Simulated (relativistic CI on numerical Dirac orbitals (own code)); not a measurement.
Energy levels of At23+

Method of calculation: Dirac-Coulomb-Breit CI, KLI orbitals optimised for each configuration, a model potential for QED, unscaled Slater integrals (own radial code, finite nucleus).

CI space (outside the closed core [Kr] 4d10): 4f¹⁴5s², 4f¹⁴5s5p, 4f¹⁴5s5d, 4f¹³5s²5p, 4f¹⁴5s5f, 4f¹⁴5p5d, 4f¹⁴5s5g, 4f¹³5s²5d, 4f¹⁴5s6s, 4f¹⁴5s6p, 4f¹⁴5p5g, 4f¹³5s²5f, 4f¹³5s²6s, 4f¹⁴5d5f, 4f¹⁴5s6d, 4f¹³5s²6p, 4f¹⁴5p², 4f¹³5p³, 4f¹³5p²5d, 4f¹⁴5d², 4f¹³5p5d², 4f¹³5d³, 4f¹⁴5f², 4f¹³5p5f², 4f¹³5d5f², 4f¹⁴5p5f, 4f¹³5p²5f, 4f¹³5p5d5f, 4f¹⁴5g², 4f¹³5p5g², 4f¹³5d5g², 4f¹⁴5d5g, 4f¹³5p5d5g, 4f¹³5d²5g. Double excitations out of closed p, d and f shells are left out; levels of such configurations are missing from the list, as are those of other unlisted configurations, and high levels can miss mixing partners. These lack a partner that the ground configuration has and come out too high: 4f¹³5s²6s, 4f¹³5s²6p, 4f¹³5s²5f.

```
No.  Configuration  Term  J  E (cm⁻¹)    %         jj configuration (%)
  1        4f¹⁴5s²    ¹S  0         0   99                  closed (99)
  2       4f¹⁴5s5p   ³P°  0    377634  100               5s 5p1/2 (100)
  3       4f¹⁴5s5p   ³P°  1    408726   79                5s 5p1/2 (98)
  4       4f¹⁴5s5p   ³P°  2    709015  100               5s 5p3/2 (100)
  5       4f¹⁴5s5p   ¹P°  1    785936   78                5s 5p3/2 (98)
  6        4f¹⁴5p²    ³P  0    867024   72                 5p1/2^2 (99)
  7      4f¹³5s²5p    ³D  3    900514   59           4f7/2^7 5p1/2 (99)
  8      4f¹³5s²5p    ³G  4    904411   44          4f7/2^7 5p1/2 (100)
  9      4f¹³5s²5p    ³G  3    953415   76  4f5/2^5 4f7/2^8 5p1/2 (100)
 10      4f¹³5s²5p    ³F  2    962424   41   4f5/2^5 4f7/2^8 5p1/2 (99)
 11        4f¹⁴5p²    ³P  1   1166856  100            5p1/2 5p3/2 (100)
 12        4f¹⁴5p²    ¹D  2   1173256   62             5p1/2 5p3/2 (96)
 13      4f¹³5s²5p    ³G  5   1229412   99           4f7/2^7 5p3/2 (99)
 14      4f¹³5s²5p    ¹D  2   1233111   50           4f7/2^7 5p3/2 (96)
 15      4f¹³5s²5p    ¹F  3   1241858   43           4f7/2^7 5p3/2 (99)
 16      4f¹³5s²5p    ³F  4   1250875   72           4f7/2^7 5p3/2 (99)
 17      4f¹³5s²5p    ³D  1   1272907   99   4f5/2^5 4f7/2^8 5p3/2 (99)
 18      4f¹³5s²5p    ³G  4   1286977   53   4f5/2^5 4f7/2^8 5p3/2 (99)
 19      4f¹³5s²5p    ³F  2   1295557   58   4f5/2^5 4f7/2^8 5p3/2 (96)
 20      4f¹³5s²5p    ³F  3   1301921   49   4f5/2^5 4f7/2^8 5p3/2 (99)
 21       4f¹⁴5s5d    ³D  1   1413905  100               5s 5d3/2 (100)
 22       4f¹⁴5s5d    ³D  2   1422625   73                5s 5d3/2 (88)
 23        4f¹⁴5p²    ³P  2   1469505   38                5s 5d5/2 (50)
 24       4f¹⁴5s5d    ³D  3   1473761  100               5s 5d5/2 (100)
 25        4f¹⁴5p²    ¹S  0   1548626   71                 5p3/2^2 (99)
 26       4f¹⁴5s5d    ¹D  2   1555320   50                 5p3/2^2 (44)
 27       4f¹⁴5p5d   ³F°  2   1818867   77             5p1/2 5d3/2 (99)
 28       4f¹⁴5p5d   ³D°  1   1887870   55             5p1/2 5d3/2 (99)
 29       4f¹⁴5p5d   ³F°  3   1914342   59             5p1/2 5d5/2 (96)
 30       4f¹⁴5p5d   ³P°  2   1916722   47             5p1/2 5d5/2 (99)
```

Energies count from the lowest computed level; ° marks odd parity. Filled j subshells are mostly left out of the jj labels.

The mean weight of the leading LS term, summed over parents, in these 30 levels is 70 %, and that of the leading jj configuration (from the same eigenvectors) 95 %, so jj coupling describes them better and the LS labels are nominal.

At this charge energies of transitions that change n are usually good to better than 1 %, and those within a shell (Δn = 0) to a few per cent.

LS names give the leading component of a level, which can be under half, so a name can repeat, a term be missing and a line seem to break the LS rules.

The run behind this took 26 s on one thread of Arm Neoverse N1. The host was shared with other jobs, which can slow a run.
